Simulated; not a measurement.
All-electron atom: Hg4+ in [Kr] 4d10 4f14 5s1.75 5p6 5d8 6p0.25 (fractional occupations, a model configuration). All-electron calculation, scalar-relativistic Kohn-Sham, Wu-Cohen GGA, spin-polarised, spherical densities, finite nucleus; open shells are filled with parallel spins first (spin-orbit coupling, left out, can overturn this in heavy ions); Fermi nuclear charge, rms radius 5.4648 fm. Program: a radial shooting solver on a logarithmic mesh with Libxc functionals.

Normalised radial functions P(r) = r R(r), r in bohr:

```
   r/bohr * 4f up, o 6s up (the largest magnitude, 1.47, reaches the edge; | marks zero, & curves that meet)
 0.002078                             *o
 0.002794                             *o
 0.003786                             * o
 0.005091                             * o
 0.006844                             * o
 0.009276                             * o
  0.01247                             *o
   0.0169                             &
  0.02272                            o*
   0.0308                           o *
  0.04141                          o  *
  0.05567                           o |*
  0.07545                             o *
   0.1014                             | o  *
   0.1375                             |   o     *
   0.1848                             |o              *
   0.2505                         o   |                      *
   0.3368                        o    |                          *
   0.4528                             o                         *
   0.6137                             |      o            *
    0.825                             |      o    *
    1.118                           o |    *
    1.503                 o           | *
    2.037              o              *
    2.739                   o         *
    3.683                         o   *
    4.991                            o*
     6.71                             &
```

4f up: eigenvalue -149.92 eV, 0 radial nodes, <r> = 0.482 bohr, 90 % of the charge inside 0.771 bohr. 6s up (empty): eigenvalue -47.133 eV, 5 radial nodes at r = 0.0194, 0.0780, 0.201, 0.454, 1.06 bohr, <r> = 2.08 bohr, 90 % of the charge inside 2.95 bohr.

Run time: the run behind this took 0.31 s of wall time on one thread (processor not recorded).
